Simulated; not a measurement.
Consider the isomerisation: `C[C](C)([AlH2])S` → `C[CH](C)[AlH][SH]`.

Calculated with an electronic-structure code (gas phase, PBE0-D4/def2-TZVP geometries, no zero-point term in ΔE). CCSD(T)/CBS adds triple-zeta CCSD(T) − MP2 to the extrapolated MP2 energy (def2 sets, frozen cores). Functionals use def2-TZVPP. Each species was taken in one conformer, which may not be the lowest.

`C[C](C)([AlH2])S`:

Cartesian coordinates in Å:
```
C -0.251 0.906 1.079
C -0.228 -0.120 -0.052
C 0.994 -1.025 0.088
Al -0.142 0.832 -1.793
S -1.758 -1.085 -0.094
H -1.131 1.551 1.035
H -0.270 0.401 2.054
H 0.644 1.538 1.059
H 1.028 -1.798 -0.684
H 0.981 -1.539 1.058
H 1.923 -0.447 0.040
H 1.143 1.737 -2.026
H -1.278 0.707 -2.890
H -1.655 -1.657 1.126
```

`C[CH](C)[AlH][SH]`:

Cartesian coordinates in Å:
```
C -0.652 -1.237 -0.937
C 0.288 -0.505 0.026
C 1.088 0.574 -0.695
Al -0.716 0.124 1.597
S -0.719 2.234 2.178
H -1.384 -0.555 -1.382
H -1.209 -2.041 -0.446
H -0.094 -1.688 -1.766
H 0.995 -1.248 0.423
H 1.647 0.156 -1.541
H 1.813 1.063 -0.038
H 0.436 1.354 -1.102
H -1.588 -0.835 2.508
H 0.095 2.604 1.174
```

Task: Is it downhill or uphill in electronic energy at CCSD(T)/CBS, and by how much? (An estimate is asked.)

Result: Computed: Downhill: ΔE = -1.70 eV.

Task: What do these levels give: ωB97M-V, r2SCAN, CCSD(T)/def2-TZVPP, HF/CBS(def2), MP2/CBS(def2), CCSD/CBS(def2)? (Estimate.)

Result: The calculation gave: ωB97M-V -1.70, r2SCAN -1.77, CCSD(T)/def2-TZVPP -1.70, HF/CBS(def2) -1.80, MP2/CBS(def2) -1.68, CCSD/CBS(def2) -1.72 eV.

Largest T1 diagnostic among the species: 0.010.

In def2-TZVPP, CCSD(T) changes the Hartree–Fock value by +0.11 eV (the triples alone add +0.03 eV) and MP2 changes it by +0.12 eV. The D4 term adds +0.07 eV with B3LYP and +0.03 eV with PBE0; it sums over pairs of atoms, weighted by their polarisabilities, and B3LYP, whose exchange is more repulsive, gets the larger term.

B3LYP here is the variant with VWN-RPA as its local correlation; programs differ in this.

Wall-clock times of runs on species here (14 atoms): PBE0-D4/def2-TZVPP single point (2 runs), 4.7 to 5.5 s each; B97M-V/def2-TZVPP single point, 15 s; wB97M-V/def2-TZVPP single point (2 runs), 18 to 19 s each; PBE0-D4/def2-TZVP relaxation (2 runs), 32 to 35 s each; PBE0-D4/def2-TZVP vibrational analysis, 4.6 min; CCSD(T)/def2-TZVPP single point (2 runs), 15 to 16 min each. They ran on 4 threads of Arm Neoverse V1. The hosts were shared, so the times are rough. The program was a development build.
